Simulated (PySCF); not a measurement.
PySCF job for AlH₄, SMILES [AlH4-], charge -1, M06-2X/def2-TZVPD. Geometry: PBE0-D3(BJ)/def2-TZVPD. The isomer is the one that the SMILES or the coordinates give; other isomers of the formula were not compared.

```python
import numpy as np
from pyscf import gto, scf, dft, lo
from pyscf.data import radii
from pyscf.prop.polarizability import rks as pol

mol = gto.M(
    atom='''
    Al   -0.00000000    0.00000000   -0.00000000
    H     0.95058046    0.95058047    0.95058047
    H    -0.95058047    0.95058046   -0.95058046
    H    -0.95058046   -0.95058047    0.95058047
    H     0.95058047   -0.95058046   -0.95058047
    ''',
    basis='def2-TZVPD',
    charge=-1,
    spin=0,
    symmetry=True,
    max_memory=1600,
    verbose=4,
)
mf = dft.RKS(mol, xc='m06-2x').density_fit(auxbasis='def2-universal-jkfit')
mf.grids.level = 4
mf.conv_tol = 1e-10
mf.max_cycle = 100
mf.kernel()
mf.analyze()

# [left out here: the lines that compute and print the populations, bond orders and multipoles]
```

Program output:

```
PySCF version 2.14.0

[INPUT] verbose = 4
[INPUT] num. atoms = 5
[INPUT] num. electrons = 18
[INPUT] charge = -1
[INPUT] spin (= nelec alpha-beta = 2S) = 0
[INPUT] symmetry True subgroup None
[INPUT] Mole.unit = angstrom
[INPUT] Symbol           X                Y                Z      unit          X                Y                Z       unit  Magmom
[INPUT]  1 Al     0.000000000000   0.000000000000   0.000000000000 AA    0.000000000000   0.000000000000   0.000000000000 Bohr   0.0
[INPUT]  2 H      0.950580460000   0.950580470000   0.950580470000 AA    1.796336728763   1.796336747660   1.796336747660 Bohr   0.0
[INPUT]  3 H     -0.950580470000   0.950580460000  -0.950580460000 AA   -1.796336747660   1.796336728763  -1.796336728763 Bohr   0.0
[INPUT]  4 H     -0.950580460000  -0.950580470000   0.950580470000 AA   -1.796336728763  -1.796336747660   1.796336747660 Bohr   0.0
[INPUT]  5 H      0.950580470000  -0.950580460000  -0.950580470000 AA    1.796336747660  -1.796336728763  -1.796336747660 Bohr   0.0

nuclear repulsion = 17.8939358247725
point group symmetry = Td, use subgroup D2
symmetry origin: [0.00000000e+00 0.00000000e+00 1.11160362e-09]
symmetry axis x: [1.00000000e+00 4.38328662e-09 8.76657242e-10]
symmetry axis y: [-4.38328662e-09  1.00000000e+00 -8.76657442e-10]
symmetry axis z: [-8.76657246e-10  8.76657438e-10  1.00000000e+00]
num. orbitals of irrep A = 22
num. orbitals of irrep B1 = 19
num. orbitals of irrep B2 = 19
num. orbitals of irrep B3 = 19
number of shells = 35
number of NR pGTOs = 113
number of NR cGTOs = 79
basis = def2-TZVPD
ecp = {}


[settings echo left out]
init E= -244.363988437328
HOMO (B2) = -0.318215302747934  LUMO (A) = 0.00773334079528532  gap/eV = 8.86951
cycle= 1 E= -244.796395866137  delta_E= -0.432  |g|= 0.162  |ddm|= 1.31
HOMO (B3) = -0.0910583441937991  LUMO (A) = 0.147900906032663  gap/eV = 6.50241
cycle= 2 E= -244.813490319255  delta_E= -0.0171  |g|= 0.0513  |ddm|= 0.461
HOMO (B3) = -0.125646784255156  LUMO (A) = 0.144263377566572  gap/eV = 7.34463
cycle= 3 E= -244.814507505699  delta_E= -0.00102  |g|= 0.0123  |ddm|= 0.106
HOMO (B3) = -0.12615840698213  LUMO (A) = 0.144184643567283  gap/eV = 7.35641
cycle= 4 E= -244.814545448066  delta_E= -3.79e-05  |g|= 0.00374  |ddm|= 0.0169
HOMO (B3) = -0.126639456317329  LUMO (A) = 0.144114383327423  gap/eV = 7.36759
cycle= 5 E= -244.814547561593  delta_E= -2.11e-06  |g|= 0.00043  |ddm|= 0.00496
HOMO (B2) = -0.126593678257095  LUMO (A) = 0.144114916971827  gap/eV = 7.36636
cycle= 6 E= -244.814547647671  delta_E= -8.61e-08  |g|= 5.46e-05  |ddm|= 0.0012
HOMO (B2) = -0.126587819380259  LUMO (A) = 0.14411543451499  gap/eV = 7.36621
cycle= 7 E= -244.814547649657  delta_E= -1.99e-09  |g|= 8.79e-06  |ddm|= 8.69e-05
HOMO (B2) = -0.126588757850568  LUMO (A) = 0.144115056249175  gap/eV = 7.36623
cycle= 8 E= -244.814547649714  delta_E= -5.74e-11  |g|= 7.67e-07  |ddm|= 2.61e-05
HOMO (B3) = -0.126588707651969  LUMO (A) = 0.144115051372364  gap/eV = 7.36622
Extra cycle  E= -244.814547649712  delta_E= 1.48e-12  |g|= 2.34e-07  |ddm|= 2.68e-06
converged SCF energy = -244.814547649712
**** SCF Summaries ****
Total Energy =                        -244.814547649712409
Nuclear Repulsion Energy =              17.893935824772456
One-electron Energy =                 -379.109097449116348
Two-electron Energy =                  116.400613974631511
Two-electron Coulomb Energy =          136.646263215536095
DFT Exchange-Correlation Energy =      -20.245649240904591
HOMO-LUMO gap [eV] =                     7.366224483876191
Wave-function symmetry = A
occupancy for each irrep:      A   B1   B2   B3
                               3    2    2    2
**** MO energy ****
MO #1 (A #1), energy= -56.5912688075319 occ= 2
MO #2 (A #2), energy= -4.12409641733714 occ= 2
MO #3 (B1 #1), energy= -2.62759040948168 occ= 2
MO #4 (B2 #1), energy= -2.62759040949731 occ= 2
MO #5 (B3 #1), energy= -2.62759040949731 occ= 2
MO #6 (A #3), energy= -0.267143757059436 occ= 2
MO #7 (B1 #2), energy= -0.126588707930773 occ= 2
MO #8 (B2 #2), energy= -0.12658870765197 occ= 2
MO #9 (B3 #2), energy= -0.126588707651969 occ= 2
MO #10 (A #4), energy= 0.144115051372364 occ= 0
MO #11 (B1 #3), energy= 0.209841965064884 occ= 0
MO #12 (B2 #3), energy= 0.209841964959824 occ= 0
MO #13 (B3 #3), energy= 0.209841964959822 occ= 0
MO #14 (A #5), energy= 0.213837162061214 occ= 0
MO #15 (A #6), energy= 0.213837162161151 occ= 0
MO #16 (B1 #4), energy= 0.260169986593732 occ= 0
MO #17 (B2 #4), energy= 0.260169986609018 occ= 0
MO #18 (B3 #4), energy= 0.260169986608973 occ= 0
MO #19 (A #7), energy= 0.312479885243928 occ= 0
MO #20 (B1 #5), energy= 0.336424153974493 occ= 0
MO #21 (B2 #5), energy= 0.336424153703282 occ= 0
MO #22 (B3 #5), energy= 0.336424153703277 occ= 0
MO #23 (A #8), energy= 0.385476307712801 occ= 0
MO #24 (A #9), energy= 0.385476307941454 occ= 0
MO #25 (A #10), energy= 0.397919682112597 occ= 0
MO #26 (B1 #6), energy= 0.431545551461093 occ= 0
MO #27 (B2 #6), energy= 0.431545551565496 occ= 0
MO #28 (B3 #6), energy= 0.431545551565495 occ= 0
MO #29 (B1 #7), energy= 0.502570110280473 occ= 0
MO #30 (B2 #7), energy= 0.502570110222458 occ= 0
MO #31 (B3 #7), energy= 0.502570110222441 occ= 0
MO #32 (B1 #8), energy= 0.516717321653435 occ= 0
MO #33 (B2 #8), energy= 0.516717321928736 occ= 0
MO #34 (B3 #8), energy= 0.516717321928679 occ= 0
MO #35 (A #11), energy= 0.593239216930285 occ= 0
MO #36 (A #12), energy= 0.623873253321908 occ= 0
MO #37 (A #13), energy= 0.62387325374574 occ= 0
MO #38 (B1 #9), energy= 0.676294880403884 occ= 0
MO #39 (B2 #9), energy= 0.676294880449133 occ= 0
MO #40 (B3 #9), energy= 0.676294880449154 occ= 0
MO #41 (B1 #10), energy= 0.766511776827672 occ= 0
MO #42 (B2 #10), energy= 0.766511776504692 occ= 0
MO #43 (B3 #10), energy= 0.766511776504689 occ= 0
MO #44 (A #14), energy= 0.807482474154544 occ= 0
MO #45 (B1 #11), energy= 1.04593505815526 occ= 0
MO #46 (B2 #11), energy= 1.04593505818221 occ= 0
MO #47 (B3 #11), energy= 1.04593505818221 occ= 0
MO #48 (B1 #12), energy= 1.09732859374998 occ= 0
MO #49 (B2 #12), energy= 1.09732859372255 occ= 0
MO #50 (B3 #12), energy= 1.09732859372253 occ= 0
MO #51 (A #15), energy= 1.13851059472467 occ= 0
MO #52 (A #16), energy= 1.13851059568838 occ= 0
MO #53 (B1 #13), energy= 1.19993902882285 occ= 0
MO #54 (B2 #13), energy= 1.19993903004972 occ= 0
MO #55 (B3 #13), energy= 1.19993903004971 occ= 0
MO #56 (A #17), energy= 1.24982668526953 occ= 0
MO #57 (A #18), energy= 1.96882221086431 occ= 0
MO #58 (A #19), energy= 1.96882221178314 occ= 0
MO #59 (B2 #14), energy= 2.00489059989886 occ= 0
MO #60 (B3 #14), energy= 2.00489059989886 occ= 0
MO #61 (B1 #14), energy= 2.00489060188683 occ= 0
MO #62 (B2 #15), energy= 2.14875737211377 occ= 0
MO #63 (B3 #15), energy= 2.14875737211377 occ= 0
MO #64 (B1 #15), energy= 2.14875737380425 occ= 0
MO #65 (A #20), energy= 2.19145875524621 occ= 0
MO #66 (B2 #16), energy= 2.28251327147213 occ= 0
MO #67 (B3 #16), energy= 2.28251327147214 occ= 0
MO #68 (B1 #16), energy= 2.28251327153798 occ= 0
MO #69 (B1 #17), energy= 2.57397464881147 occ= 0
MO #70 (B2 #17), energy= 2.57397464935591 occ= 0
MO #71 (B3 #17), energy= 2.57397464935594 occ= 0
MO #72 (A #21), energy= 2.94316301349754 occ= 0
MO #73 (B1 #18), energy= 3.02642468235191 occ= 0
MO #74 (B2 #18), energy= 3.02642468184218 occ= 0
MO #75 (B3 #18), energy= 3.02642468184216 occ= 0
MO #76 (A #22), energy= 7.77244018965114 occ= 0
MO #77 (B1 #19), energy= 9.72807764927866 occ= 0
MO #78 (B2 #19), energy= 9.72807764920008 occ= 0
MO #79 (B3 #19), energy= 9.72807764920018 occ= 0
 ** Mulliken pop on meta-lowdin orthogonal AOs  **
 ** Mulliken pop  **
pop of  0 Al 1s           1.99998
pop of  0 Al 2s           1.99964
pop of  0 Al 3s           0.97629
pop of  0 Al 4s           0.00064
pop of  0 Al 5s           0.00013
pop of  0 Al 6s           0.00030
pop of  0 Al 2px          1.99987
pop of  0 Al 2py          1.99987
pop of  0 Al 2pz          1.99987
pop of  0 Al 3px          0.69884
pop of  0 Al 3py          0.69884
pop of  0 Al 3pz          0.69884
pop of  0 Al 4px          0.00078
pop of  0 Al 4py          0.00078
pop of  0 Al 4pz          0.00078
pop of  0 Al 5px          0.00007
pop of  0 Al 5py          0.00007
pop of  0 Al 5pz          0.00007
pop of  0 Al 6px          0.00041
pop of  0 Al 6py          0.00041
pop of  0 Al 6pz          0.00041
pop of  0 Al 3dxy         0.00899
pop of  0 Al 3dyz         0.00899
pop of  0 Al 3dz^2        0.00000
pop of  0 Al 3dxz         0.00899
pop of  0 Al 3dx2-y2      0.00000
pop of  0 Al 4dxy         0.00046
pop of  0 Al 4dyz         0.00046
pop of  0 Al 4dz^2        0.00000
pop of  0 Al 4dxz         0.00046
pop of  0 Al 4dx2-y2      0.00000
pop of  0 Al 5dxy         0.00000
pop of  0 Al 5dyz         0.00000
pop of  0 Al 5dz^2        0.00000
pop of  0 Al 5dxz         0.00000
pop of  0 Al 5dx2-y2      0.00000
pop of  0 Al 4f-3         0.00016
pop of  0 Al 4f-2         0.00065
pop of  0 Al 4f-1         0.00009
pop of  0 Al 4f+0         0.00025
pop of  0 Al 4f+1         0.00009
pop of  0 Al 4f+2        -0.00000
pop of  0 Al 4f+3         0.00016
pop of  1 H 1s            1.21707
pop of  1 H 2s            0.00093
pop of  1 H 3s            0.00129
pop of  1 H 2px           0.00024
pop of  1 H 2py           0.00024
pop of  1 H 2pz           0.00024
pop of  1 H 3px           0.00110
pop of  1 H 3py           0.00110
pop of  1 H 3pz           0.00110
pop of  2 H 1s            1.21707
pop of  2 H 2s            0.00093
pop of  2 H 3s            0.00129
pop of  2 H 2px           0.00024
pop of  2 H 2py           0.00024
pop of  2 H 2pz           0.00024
pop of  2 H 3px           0.00110
pop of  2 H 3py           0.00110
pop of  2 H 3pz           0.00110
pop of  3 H 1s            1.21707
pop of  3 H 2s            0.00093
pop of  3 H 3s            0.00129
pop of  3 H 2px           0.00024
pop of  3 H 2py           0.00024
pop of  3 H 2pz           0.00024
pop of  3 H 3px           0.00110
pop of  3 H 3py           0.00110
pop of  3 H 3pz           0.00110
pop of  4 H 1s            1.21707
pop of  4 H 2s            0.00093
pop of  4 H 3s            0.00129
pop of  4 H 2px           0.00024
pop of  4 H 2py           0.00024
pop of  4 H 2pz           0.00024
pop of  4 H 3px           0.00110
pop of  4 H 3py           0.00110
pop of  4 H 3pz           0.00110
 [note: PySCF takes these on meta-Lowdin orbitals]
 ** Mulliken atomic charges  **
charge of    0Al =     -0.10665
charge of    1H =     -0.22334
charge of    2H =     -0.22334
charge of    3H =     -0.22334
charge of    4H =     -0.22334

WARN: System has nonzero charge -1; the dipole moment is origin-dependent.
Location of origin: [0. 0. 0.]

Dipole moment(X, Y, Z, Debye):  0.00000, -0.00000, -0.00000
Mulliken charges [-0.322  -0.1695 -0.1695 -0.1695 -0.1695] spin [0. 0. 0. 0. 0.]
lowdin charges [-0.0738 -0.2315 -0.2315 -0.2315 -0.2315] spin [0. 0. 0. 0. 0.]
meta_lowdin charges [-0.1066 -0.2233 -0.2233 -0.2233 -0.2233] spin [0. 0. 0. 0. 0.]
IAO charges [ 0.0844 -0.2711 -0.2711 -0.2711 -0.2711] spin [0. 0. 0. 0. 0.]
bond order Al1-H2: Mayer 0.950, Wiberg (Lowdin) 0.972
bond order Al1-H3: Mayer 0.950, Wiberg (Lowdin) 0.972
bond order H2-H3: Mayer 0.010, Wiberg (Lowdin) 0.125
bond order Al1-H4: Mayer 0.950, Wiberg (Lowdin) 0.972
bond order H2-H4: Mayer 0.010, Wiberg (Lowdin) 0.125
bond order H3-H4: Mayer 0.010, Wiberg (Lowdin) 0.125
bond order Al1-H5: Mayer 0.950, Wiberg (Lowdin) 0.972
bond order H2-H5: Mayer 0.010, Wiberg (Lowdin) 0.125
bond order H3-H5: Mayer 0.010, Wiberg (Lowdin) 0.125
bond order H4-H5: Mayer 0.010, Wiberg (Lowdin) 0.125
dipole / D [ 0. -0. -0.] traceless quadrupole (Buckingham) / D A [[ 0.  0.  0.]
 [ 0.  0. -0.]
 [ 0. -0. -0.]]
ESP charges [ 0.4664 -0.3666 -0.3666 -0.3666 -0.3666]
Isotropic polarizability 56.1720159368
Polarizability anisotropy 3.24200684257e-08
```

Self-consistency was reached.
